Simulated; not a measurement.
Cf, 98 electrons, occupied as [Rn] 5f10 7s2. Method: scalar-relativistic Kohn-Sham, LDA (Slater exchange, Perdew-Wang correlation), spin-unpolarised, spherical densities, finite nucleus; Fermi nuclear charge, rms radius 5.84 fm (estimated from 0.836 A^(1/3) + 0.57 fm); computed with a radial shooting solver on a logarithmic mesh with Libxc functionals.

Normalised radial functions P(r) = r R(r), r in bohr:

r              6s
0.001187   0.0917
0.001661   0.1091
0.002325   0.1261
0.003279   0.1398
0.004588   0.1443
0.006421   0.1322
0.008985   0.0940
0.01257    0.0229
0.01759   -0.0771
0.02462   -0.1763
0.03445   -0.2110
0.04821   -0.1083
0.06746    0.1247
0.0944     0.2965
0.1332     0.1218
0.1863    -0.3018
0.2607    -0.3388
0.3649     0.2593
0.5106     0.5760
0.7145    -0.1094
0.9998    -0.9428
1.399     -0.9690
1.958     -0.4863
2.74      -0.1290
3.864     -0.0156
5.407     -0.0008
7.567     0.0000
10.59     0.0000
14.82     0.0000
20.73     0.0000

6s: eigenvalue -56.362 eV, 5 radial nodes at r = 0.0137, 0.0571, 0.147, 0.322, 0.688 bohr, <r> = 1.30 bohr, 90 % of the charge inside 1.85 bohr.

Run time: the run behind this took 0.31 s of wall time on one thread (processor not recorded).
